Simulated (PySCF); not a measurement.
C5H2ClNP2.
SMILES: `N#CC1=CP=C(Cl)C=P1`

Computed with PySCF at CAM-B3LYP/def2-SVPD, non-relativistic, on one gas-phase PBE0-D3(BJ)/def2-SVP geometry that isn't relaxed in the solvent. The solvent is an IEF-PCM continuum (cavity from Bondi-type radii × 1.2), and excitations are vertical TDDFT with non-equilibrium linear response and a frozen core. The model holds no explicit solvent molecules, cavitation or dispersion.

Gas-phase singlets (H = HOMO, L = LUMO):

```json
{"state": "S1", "E (eV)": "4.001", "λ (nm)": "310", "f": "0.007", "leading configurations": "H→L+1 52%, H-1→L 38%"}
{"state": "S2", "E (eV)": "4.095", "λ (nm)": "303", "f": "0.146", "leading configurations": "H→L 85%, H→L+1 8%"}
{"state": "S3", "E (eV)": "4.548", "λ (nm)": "273", "f": "0.018", "leading configurations": "H-2→L 94%"}
{"state": "S4", "E (eV)": "4.834", "λ (nm)": "256", "f": "0.002", "leading configurations": "H-3→L 92%"}
{"state": "S5", "E (eV)": "5.105", "λ (nm)": "243", "f": "0.498", "leading configurations": "H-1→L 56%, H→L+1 34%"}
```

Task: How does the list change in chloroform (ε = 4.711)?

Result: 
| state | E (eV) | λ (nm) | f | leading configurations | change by rank (eV) |
| --- | --- | --- | --- | --- | --- |
| S1 | 3.961 | 313 | 0.172 | H→L 65%, H→L+1 22% | -0.040 |
| S2 | 4.024 | 308 | 0.045 | H→L+1 39%, H→L 31% | -0.071 |
| S3 | 4.515 | 275 | 0.024 | H-2→L 93% | -0.033 |
| S4 | 4.808 | 258 | 0.003 | H-3→L 91% | -0.026 |
| S5 | 4.949 | 251 | 0.716 | H-1→L 58%, H→L+1 36% | -0.156 |

Task: The ground-state energy changes by -0.204 eV from gas to chloroform. By how much does the total energy of gas-phase S2 change?

Result: E(S2) = E(S0) + excitation energy, so it changes by -0.204 − 0.134 = -0.338 eV: it is lowered more than the ground state, which is what a red shift means. This is the vertical state, with the slow part of the continuum still set for S0.

Task: How do the frontier levels move from gas to chloroform?

Result: 
```csv
orbital,gas (eV),solvent (eV),change (eV)
LUMO+2,0.74,0.99,+0.25
LUMO+1,-1.56,-1.27,+0.29
LUMO,-2.35,-2.08,+0.27
HOMO,-8.76,-8.50,+0.26
HOMO-1,-9.76,-9.48,+0.28
HOMO-2,-10.17,-9.91,+0.26
HOMO-3,-10.42,-10.16,+0.26
```

The HOMO–LUMO gap goes from 6.42 to 6.43 eV.

Cost: of two timed runs behind this (TDDFT CAM-B3LYP/def2-SVPD; inputs of 11 atoms), the shorter took 24 s of wall time and the longer 2.2 min, on one thread of AMD EPYC 9R14. The hosts were shared with other jobs, which can slow a run.
